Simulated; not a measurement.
Task: The mean radii <r> (bohr) of the occupied orbitals of an atom or ion are listed with their occupations. Calculated with a radial shooting solver on a logarithmic mesh with Libxc functionals: scalar-relativistic Kohn-Sham, PBE, spin-polarised, spherical densities, finite nucleus; Fermi nuclear charge, rms radius of each element as measured or else 0.836 A^(1/3) + 0.57 fm.

orbital  occ.      <r>
1s up       1  0.01409
1s down     1  0.01409
2s up       1  0.05849
2s down     1  0.05848
2p up       3  0.05393
2p down     3  0.05392
3s up       1   0.1411

Name the element and its charge. Open shells, if any, are filled with parallel spins first.

Result: Z = 90, thorium, charge +79: Th79+ in [Ne] 3s1. The 1s radius gives Z: for a bare nucleus <r> = (2 gamma + 1)/(2Z) with gamma = sqrt(1 - (Z/c)^2), 0.01393 bohr for Z = 90, and screening makes it slightly larger (0.01409 here). The occupations add up to 11, and the charge is Z minus that.

The run behind this needed 0.09 s of wall time on one thread (processor not recorded).
